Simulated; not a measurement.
C2H3IO can be A, `IC1CO1`, or B, `O/C=C\I`.

Gas-phase electronic energies from the program, PBE0-D4/def2-TZVP geometries. CCSD(T)/CBS is the MP2 limit (def2-TZVPP, def2-QZVPP) plus CCSD(T) − MP2 in def2-TZVPP, frozen cores. DFT in def2-TZVPP. B3LYP here is the variant with VWN-RPA as its local correlation; programs differ in this. Elements past krypton have def2 core potentials. For I outer-core shells are correlated without core-valence functions, which leaves a few kJ/mol of doubt a bond. Each species was taken in one conformer, which may not be the lowest.

A:

Z-matrix (Å, degrees):
```
C
C 1 1.453
O 1 1.384 2 60.5
I 1 2.125 2 120.5 3 106.8
H 1 1.085 2 122.6 3 -104.9
H 2 1.086 1 119.8 3 102.3
H 2 1.085 1 118.8 3 -102.8
```

B:

```xyz
7

O     1.299   -0.500    0.644
C     0.100   -0.690    0.085
C    -0.742    0.234   -0.365
I    -0.281    2.255   -0.255
H     1.478    0.453    0.678
H    -0.160   -1.742    0.018
H    -1.695   -0.010   -0.805
```

(1) Which isomer does CCSD(T)/CBS put lower? Give the gap. (Estimate.)

(2) Give E(B) − E(A) in kJ/mol with BLYP-D4, B2PLYP, r2SCAN-D4, B3LYP, LDA (SPW92), PBE-D4, CCSD(T)/def2-SVP. (An estimate is asked.)

(3) Does the order hold for the free energy at 298.15 K (harmonic terms from PBE0-D4)? (Estimate.)

Largest T1 diagnostic: 0.011.

Answers

(1) The calculation gave: B, by 81.3 kJ/mol.

(2) The calculation gave: BLYP-D4 -83.6, B2PLYP -80.3, r2SCAN-D4 -73.3, B3LYP -81.5, LDA (SPW92) -75.2, PBE-D4 -71.3, CCSD(T)/def2-SVP -74.0. None reverses the order clearly.

(3) The calculation gave: Yes: G(B) − G(A) = -83.1 kJ/mol, for one conformer each.

In def2-TZVPP, CCSD(T) changes the Hartree–Fock value by +6.8 kJ/mol (the triples alone add −0.7 kJ/mol) and MP2 changes it by +10.0 kJ/mol. Leaving LDA and LC-ωPBE aside and taking each functional with its dispersion term where it has one, the values, not all of them listed here, spread over 18.5 kJ/mol, from BHLYP-D4 to ωB97X-V. LDA lies −4.8 kJ/mol from PBE without D4.

Wall times of runs on species here (7 atoms): BLYP-D4/def2-TZVPP single point (2 runs), 2.3 to 2.5 s each; LC-wPBE/def2-TZVPP single point (2 runs), 2.9 to 3 s each; BHLYP-D4/def2-TZVPP single point (2 runs), 4.2 to 4.4 s each; wB97X-V/def2-TZVPP single point (2 runs), 9 to 9.5 s each; PBE0-D4/def2-TZVP relaxation (2 runs), 25 to 31 s each; CCSD(T)/def2-TZVPP single point (2 runs), 1.9 to 2.2 min each. They ran on 2 threads of Arm Neoverse V1. The hosts were shared, and the program was a development build.
